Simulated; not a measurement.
The numbers below are computed, except where a source is named.
Species: Ag5+. Configuration: [Kr] 4d5 5p1 (not the ground configuration). Level of theory: non-relativistic Kohn-Sham, PBE, spin-polarised, spherical densities, point nucleus; open shells are filled with parallel spins first (spin-orbit coupling, left out, can overturn this in heavy ions); relativity is left out, which matters for an element this heavy (a radial shooting solver on a logarithmic mesh with Libxc functionals).

Unscreened Slater integrals over Kohn-Sham orbitals (hartree). They are taken over the spin-up orbitals.

\begin{tabular}{lr}
integral & value \\ \hline
F0(5p,5p) & 0.39762 \\
F2(5p,5p) & 0.21671 \\
F0(5p,4d) & 0.48489 \\
F2(5p,4d) & 0.15961 \\
G1(5p,4d) & 0.052991 \\
G3(5p,4d) & 0.050851 \\
F0(5p,4p) & 0.49552 \\
F2(5p,4p) & 0.14125 \\
G0(5p,4p) & 0.029913 \\
G2(5p,4p) & 0.039565 \\
F0(5p,4s) & 0.49909 \\
G1(5p,4s) & 0.040000 \\
F0(4d,4d) & 0.80410 \\
F2(4d,4d) & 0.41241 \\
F4(4d,4d) & 0.27466 \\
F0(4d,4p) & 0.85937 \\
F2(4d,4p) & 0.44078 \\
G1(4d,4p) & 0.56013 \\
G3(4d,4p) & 0.34796 \\
F0(4d,4s) & 0.87851 \\
G2(4d,4s) & 0.42769 \\
F0(4p,4p) & 0.92873 \\
F2(4p,4p) & 0.49119 \\
F0(4p,4s) & 0.95318 \\
G1(4p,4s) & 0.65377 \\
F0(4s,4s) & 0.98002 \\
\end{tabular}

Derived for the open shells (J is the average intra-shell exchange parameter used in DFT+U). 4d: Racah B = F2/49 - 5 F4/441 = 0.005303 hartree, C = 35 F4/441 = 0.02180 hartree, C/B = 4.11, F4/F2 = 0.666, J = (F2 + F4)/14 = 0.04908 hartree. 5p: J = F2/5 = 0.04334 hartree.

Run time: the calculation behind this needed 0.22 s (wall time) on one thread (processor not recorded).
